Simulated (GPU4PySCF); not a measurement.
Pt(MeCp)(Me)3 (C₉H₁₆Pt), SMILES c1ccc[c-]1C.[CH3][Pt+]([CH3])[CH3] (of its parts, which are bonded in the computed structure), neutral, multiplicity 1.

Coordinates come from a B3LYP-D3(BJ)/def2-TZVP optimisation. The spin state was assumed, not searched. The isomer is the one that the SMILES or the coordinates give; other isomers of the formula were not compared. The def2 effective core potentials stand for the cores of Pt; spin–orbit coupling is left out.

These are TDA-M06-2X/def2-SVPD (GPU4PySCF) values and carry that method's errors.

Vertical excitations. Isolated molecule, no solvent.

```json
[
 {"state": "S1", "energy (eV)": "4.26", "λ (nm)": "291", "f": "0.000", "main pairs": "HOMO−1→LUMO 51 %, HOMO→LUMO+1 27 %, HOMO−4→LUMO 10 %"},
 {"state": "S2", "energy (eV)": "4.49", "λ (nm)": "276", "f": "0.003", "main pairs": "HOMO→LUMO 42 %, HOMO−1→LUMO+1 34 %, HOMO−3→LUMO 7 %"},
 {"state": "S3", "energy (eV)": "4.52", "λ (nm)": "274", "f": "0.003", "main pairs": "HOMO→LUMO+1 49 %, HOMO−1→LUMO 28 %, HOMO−3→LUMO+1 11 %"},
 {"state": "S4", "energy (eV)": "5.07", "λ (nm)": "244", "f": "0.231", "main pairs": "HOMO−1→LUMO+1 31 %, HOMO→LUMO 22 %, HOMO−4→LUMO+1 20 %, HOMO−3→LUMO 19 %"},
 {"state": "S5", "energy (eV)": "5.14", "λ (nm)": "241", "f": "0.000", "main pairs": "HOMO−2→LUMO 76 %"},
 {"state": "S6", "energy (eV)": "5.19", "λ (nm)": "239", "f": "0.000", "main pairs": "HOMO−2→LUMO+1 74 %"},
 {"state": "S7", "energy (eV)": "5.97", "λ (nm)": "208", "f": "0.000", "main pairs": "HOMO−4→LUMO 50 %, HOMO−3→LUMO+1 23 %, HOMO−1→LUMO 10 %"},
 {"state": "S8", "energy (eV)": "6.03", "λ (nm)": "206", "f": "0.016", "main pairs": "HOMO→LUMO+2 93 %"},
 {"state": "S9", "energy (eV)": "6.07", "λ (nm)": "204", "f": "0.010", "main pairs": "HOMO−1→LUMO+2 88 %"},
 {"state": "S10", "energy (eV)": "6.20", "λ (nm)": "200", "f": "0.003", "main pairs": "HOMO−3→LUMO 38 %, HOMO−4→LUMO+1 37 %, HOMO→LUMO 6 %"},
 {"state": "S11", "energy (eV)": "6.23", "λ (nm)": "199", "f": "0.004", "main pairs": "HOMO−3→LUMO+1 40 %, HOMO−4→LUMO 23 %, HOMO→LUMO+1 8 %"},
 {"state": "S12", "energy (eV)": "6.45", "λ (nm)": "192", "f": "0.193", "main pairs": "HOMO→LUMO+5 25 %, HOMO−1→LUMO+7 17 %, HOMO−3→LUMO 16 %, HOMO→LUMO 12 %"},
 {"state": "T1", "energy (eV)": "3.97", "λ (nm)": "312", "f": "0", "main pairs": "HOMO→LUMO 80 %"},
 {"state": "T2", "energy (eV)": "4.04", "λ (nm)": "307", "f": "0", "main pairs": "HOMO−1→LUMO 44 %, HOMO→LUMO+1 35 %, HOMO−4→LUMO 7 %"},
 {"state": "T3", "energy (eV)": "4.08", "λ (nm)": "304", "f": "0", "main pairs": "HOMO−1→LUMO+1 75 %"},
 {"state": "T4", "energy (eV)": "4.14", "λ (nm)": "300", "f": "0", "main pairs": "HOMO→LUMO+1 40 %, HOMO−1→LUMO 32 %, HOMO−3→LUMO+1 10 %, HOMO−4→LUMO 9 %"}
]
```
Triplets are in the Tamm–Dancoff approximation.
